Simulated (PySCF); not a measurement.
Highest occupied level (eV) of eight silicon and germanium compounds: PBE beside M06-2X, computed with PySCF for isolated molecules in the bases named; differences from unrounded values. The eight are the first of their class met in an unordered collection, after screening for sound electronic states; none was chosen by its value. Each molecule has one DFT geometry for both levels.

```csv
molecule,basis,M06-2X
"C₄H₇ClSi, SMILES CC([SiH3])=C=CCl",def2-TZVP,-8.24
"C₂H₈FNSi₂, SMILES C=C[Si@@H](F)N[SiH3]",def2-TZVP,-9.27
"CH7ClGeSi, SMILES [GeH3][CH2][SiH2]Cl",def2-TZVP,-9.77
"BF2H3O2Si, SMILES OB(O)[SiH](F)F",def2-TZVP,-9.98
"Si(H)(Cl)2(OMe) (CH₄Cl₂OSi), SMILES CO[SiH](Cl)Cl",def2-TZVP,-10.39
"C2H4ClFSi2, SMILES C#C[Si@H](F)[SiH2]Cl",def2-TZVP,-9.21
"CH₅F₂NSi, SMILES C(F)(F)[SiH2]N",def2-TZVP,-9.10
"C2H3Cl2FSi, SMILES F/C(=C/Cl)[SiH2]Cl",def2-TZVP,-8.90
```

### Question
Estimate the PBE values and say how PBE differs from M06-2X over the set. (The exact figures need the calculation; the answer reports its results.)

### Answer

```csv
molecule,PBE,difference
"C₄H₇ClSi, SMILES CC([SiH3])=C=CCl",-5.95,2.29
"C₂H₈FNSi₂, SMILES C=C[Si@@H](F)N[SiH3]",-6.56,2.70
"CH7ClGeSi, SMILES [GeH3][CH2][SiH2]Cl",-7.36,2.41
"BF2H3O2Si, SMILES OB(O)[SiH](F)F",-7.21,2.77
"Si(H)(Cl)2(OMe) (CH₄Cl₂OSi), SMILES CO[SiH](Cl)Cl",-7.29,3.10
"C2H4ClFSi2, SMILES C#C[Si@H](F)[SiH2]Cl",-6.91,2.29
"CH₅F₂NSi, SMILES C(F)(F)[SiH2]N",-6.21,2.89
"C2H3Cl2FSi, SMILES F/C(=C/Cl)[SiH2]Cl",-6.44,2.46
```
PBE lies below M06-2X in 0 and above it in 8 of the eight; the mean signed difference is 2.61 and the largest 3.10 eV.
